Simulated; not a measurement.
Isoelectronic series with 15 electrons, all held in the configuration [Ne] 3s2 3p3, which need not be the ground one along the series. Calculated with a radial shooting solver on a logarithmic mesh with Libxc functionals: scalar-relativistic Kohn-Sham, r2SCAN, spin-polarised, spherical densities, finite nucleus; open shells are filled with parallel spins first (spin-orbit coupling, left out, can overturn this in heavy ions); meta-GGA in the generalised Kohn-Sham scheme; Fermi nuclear charge, rms radius of each element as measured or else 0.836 A^(1/3) + 0.57 fm. Total energies (hartree) and mean radii <r> (bohr) (* marks an orbital that is empty in some or all of the ions):

ion	E (hartree)	3p down*	3p up	3s down	3s up
P	-342.10912	2.372	2.308	1.923	1.905
V8+	-926.66306	0.8774	0.8679	0.8615	0.8529
Ga16+	-1812.77124	0.5541	0.5503	0.5615	0.5575
Ag32+	-4526.39846	0.3190	0.3178	0.3285	0.3271
Cs40+	-6381.9772	0.2624	0.2616	0.2702	0.2692
Eu48+	-8596.4534	0.2222	0.2216	0.2281	0.2275
Lu56+	-11197.2300	0.1921	0.1917	0.1961	0.1956
Au64+	-14220.3554	0.1686	0.1684	0.1707	0.1704
Fr72+	-17713.0228	0.1498	0.1496	0.1499	0.1497
Am80+	-21739.7206	0.1343	0.1342	0.1324	0.1323
Lr88+	-26391.5168	0.1213	0.1212	0.1172	0.1172
Rg96+	-31796.3858	0.1102	0.1101	0.1038	0.1038

Timing: 12 timed runs behind this needed 0.12 to 0.2 s of wall time each (median 0.13 s), on one thread (processor not recorded).
